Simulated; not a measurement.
`C[O][Mg][O]C` + `[OH][SnH]([Cl])[Cl]` → `C[O][SnH]([Cl])[Cl]` + `C[O][Mg][OH]`  (substitution at a C–O bond)

Isolated molecules relaxed with PBE0-D4/def2-TZVP; ΔE leaves out vibrations. CCSD(T)/CBS is the MP2 limit (def2-TZVPP, def2-QZVPP) plus CCSD(T) − MP2 in def2-TZVPP, frozen cores. Functionals use def2-TZVPP. B3LYP here is the variant with VWN-RPA as its local correlation; programs differ in this. HSE06 is defined as in plane-wave codes. def2 core potentials past Kr. For Mg, Sn outer-core shells are correlated without core-valence functions, which leaves a few kJ/mol of doubt a bond. Each species was taken in one conformer, which may not be the lowest.

| level | ΔE (kJ/mol) | difference from CCSD(T)/CBS |
| --- | --- | --- |
| PBE-D4 | -2.1 | 2.3 |
| PBE0-D4 | -0.7 | 3.7 |
| B3LYP-D4 | -2.6 | 1.8 |
| BHLYP-D4 | -1.7 | 2.7 |
| CAM-B3LYP-D4 | -1.7 | 2.7 |
| PBE-QIDH | -0.2 | 4.2 |
| r2SCANh | 0.0 | 4.4 |
| HSE06 | 2.3 | 6.7 |
| CAM-B3LYP | 1.5 | 5.9 |
| LC-ωPBE | 1.1 | 5.5 |
| RPA@PBE/def2-TZVPP | -1.7 | 2.7 |
| HF/def2-SVP | 7.4 | 11.8 |
| MP2/def2-SVP | -0.1 | 4.3 |
| HF/def2-TZVPP | 4.8 | 9.2 |
| HF/def2-QZVPP | 5.4 | 9.8 |
| HF/CBS(def2) | 5.5 | 9.9 |
| CCSD(T)/CBS | -4.4 | 0 |

Largest T1 diagnostic among the species: 0.013.

At CCSD(T), def2-SVP lies +5.7 kJ/mol from the extrapolated value and def2-TZVPP +1.7 kJ/mol. The D4 term adds −5.0 kJ/mol with B3LYP and −2.9 kJ/mol with PBE0; it sums over pairs of atoms, weighted by their polarisabilities, and B3LYP, whose exchange is more repulsive, gets the larger term. Leaving LDA and LC-ωPBE aside and taking each functional with its dispersion term where it has one, the values, not all of them listed here, spread over 3.9 kJ/mol, from BLYP-D4 to PBE-QIDH.

CCSD(T)/CBS has its own doubt, a few kJ/mol and more with outer-core shells, so smaller differences from it don't rank the levels.

Wall times of runs on species here (6 to 11 atoms): LC-wPBE/def2-TZVPP single point (3 runs), 1.9 to 3.7 s each; PBE-D4/def2-TZVPP single point (4 runs), 1.7 to 4.8 s each; CAM-B3LYP-D4/def2-TZVPP single point (4 runs), 2.3 to 6 s each; CCSD(T)/def2-SVP single point (4 runs), 3.7 to 9 s each; PBE0-D4/def2-TZVP relaxation (4 runs), 26 to 54 s each; PBE0-D4/def2-TZVP vibrational analysis (3 runs), 79 s to 3.1 min each. They ran on 2 to 4 threads of various AMD EPYC and Arm Neoverse processors (where recorded). Some hosts were shared, and the program was a development build.
